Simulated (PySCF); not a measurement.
Isomers of C6H10S, mass 114.050 u with the commonest isotopes. Method: PBE0/def2-SVPD in PySCF (dipole) on a GFN2-xTB geometry, gas phase. One conformer each, none proved a minimum here; rigid rotors.

Question: Order these by dipole moment, smallest first.
A. `[SH:1][C@H:2]1[C@@H:3]2[CH2:4][CH2:5][C@H:6]1[CH2:7]2` with H–S1–C2–C3 -165°
B. `[CH3:1][C:2](=[S:3])[CH:4]=[C:5]([CH3:6])[CH3:7]` with C1–C2–C4–C5 -179°
C. `[CH2:1]=[CH:2][CH2:3][CH:4]1[CH2:5][S:6][CH2:7]1` with C1–C2–C3–C4 -118°, C2–C3–C4–C5 178°, C3–C4–C5–S6 -133°, C4–C5–S6–C7 10°, C5–S6–C7–C4 -10°, C3–C4–C7–S6 133°
D. `[CH3:1][S:2]/[CH:3]=[CH:4]\[CH:5]1[CH2:6][CH2:7]1` with C1–S2–C3–C4 180°, C3–C4–C5–C6 -145°

Answer: D (1.09 D), A (1.76 D), C (2.09 D), B (3.49 D).

Question: Order these by out-of-plane moment Σ m c² = (Ia + Ib − Ic)/2, smallest first.
A. `[CH2:1]=[CH:2][CH2:3][CH:4]1[CH2:5][S:6][CH2:7]1` with C1–C2–C3–C4 -118°, C2–C3–C4–C5 178°, C3–C4–C5–S6 -133°, C4–C5–S6–C7 10°, C5–S6–C7–C4 -10°, C3–C4–C7–S6 133°
B. `[SH:1][C@H:2]1[C@@H:3]2[CH2:4][CH2:5][C@H:6]1[CH2:7]2` with H–S1–C2–C3 -165°
C. `[CH3:1][C:2](=[S:3])[CH:4]=[C:5]([CH3:6])[CH3:7]` with C1–C2–C4–C5 -179°
D. `[CH3:1][S:2]/[CH:3]=[CH:4]\[CH:5]1[CH2:6][CH2:7]1` with C1–S2–C3–C4 180°, C3–C4–C5–C6 -145°

Answer: C (4.64 u·Å²), A (18.12 u·Å²), D (21.38 u·Å²), B (47.59 u·Å²).

Question: Order these by rotational constant B, smallest first.
A. `[CH3:1][S:2]/[CH:3]=[CH:4]\[CH:5]1[CH2:6][CH2:7]1` with C1–S2–C3–C4 180°, C3–C4–C5–C6 -145°
B. `[CH3:1][C:2](=[S:3])[CH:4]=[C:5]([CH3:6])[CH3:7]` with C1–C2–C4–C5 -179°
C. `[SH:1][C@H:2]1[C@@H:3]2[CH2:4][CH2:5][C@H:6]1[CH2:7]2` with H–S1–C2–C3 -165°
D. `[CH2:1]=[CH:2][CH2:3][CH:4]1[CH2:5][S:6][CH2:7]1` with C1–C2–C3–C4 -118°, C2–C3–C4–C5 178°, C3–C4–C5–S6 -133°, C4–C5–S6–C7 10°, C5–S6–C7–C4 -10°, C3–C4–C7–S6 133°

Answer: A (919.4 MHz), D (1118 MHz), B (1461 MHz), C (1597 MHz).

```csv
SMILES,point group,Ia (u·Å²),Ib (u·Å²),Ic (u·Å²),κ,μa (D),μb (D),μc (D)
C=CCC1CSC1,C1,86.96,452.13,502.85,-0.95,1.84,0.93,0.33
CC(=S)C=C(C)C,near Cs,141.76,345.82,478.30,-0.68,2.84,2.04,0.01
S[C@H]1[C@@H]2CC[C@H]1C2,–,102.18,316.37,323.37,-0.98,1.57,0.71,0.38
CS/C=C\C1CC1,Cs,67.76,549.68,574.67,-0.99,0.51,0.96,0.00
```

Run times: 4 timed runs behind this (TDDFT PBE0/def2-SVPD; inputs of 17 atoms) took 24 s to 1.8 min of wall time each, on one thread of Intel Xeon 6975P-C or Intel Xeon Platinum 8259CL (where recorded). Some hosts were shared with other jobs, which can slow a run.
